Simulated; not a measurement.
Reactions of CH5AlBClO (`O[B]([AlH2])CCl`).

Program: an electronic-structure code. Geometries: PBE0-D4/def2-TZVP. ΔE: electronic, gas phase. CBS: MP2 limit from def2 TZ/QZ plus the TZ coupled-cluster correction, frozen cores. This one scheme is used for every species. For Ge outer-core shells are correlated without core-valence functions, which leaves a few kJ/mol of doubt a bond. Scalar relativity is left out up to krypton. One conformer a species, not always the lowest. Close contacts that the SMILES don't draw, and that count in the energies: Cl···Al 2.60 Å in `O[B]([AlH2])CCl`.

Question: Order these by ΔE at CCSD(T)/CBS, lowest first. (Estimate.)
A. `O[B]([AlH2])CCl` + `OC[SiH2][SiH3]` → `[AlH2][O]C[SiH2][SiH3]` + `OBCCl`
B. `O[B]([AlH2])CCl` + `CC(N)=S` → `CC(=S)[NH][AlH2]` + `OBCCl`
C. `O[B]([AlH2])CCl` + `[SiH3][GeH3]` → `ClC[SiH2][GeH3]` + `O[BH][AlH2]`
D. `O[B]([AlH2])CCl` + `C1CO1` → `ClCC1CO1` + `O[BH][AlH2]`
E. `O[B]([AlH2])CCl` + `N=CO` → `N=C[O][AlH2]` + `OBCCl`
F. `O[B]([AlH2])CCl` + `C[Si](O)(F)F` → `C[Si](F)(F)[O][AlH2]` + `OBCCl`

Answer: F (-197.4 kJ/mol), A (-172.2 kJ/mol), E (-152.8 kJ/mol), B (-124.7 kJ/mol), C (+39.4 kJ/mol), D (+48.9 kJ/mol).

Largest T1 diagnostic: 0.017, for `CC(=S)[NH][AlH2]`.

Wall-clock times of runs on species here (6 to 14 atoms): PBE0-D4/def2-TZVP relaxation (15 runs), 3.3 s to 1.9 min each; PBE0-D4/def2-TZVP vibrational analysis (9 runs), 15 s to 2 min each. They ran on 2 to 4 threads of various AMD EPYC, Arm Neoverse and Intel Xeon processors (where recorded). Some hosts were shared, and the program was a development build.
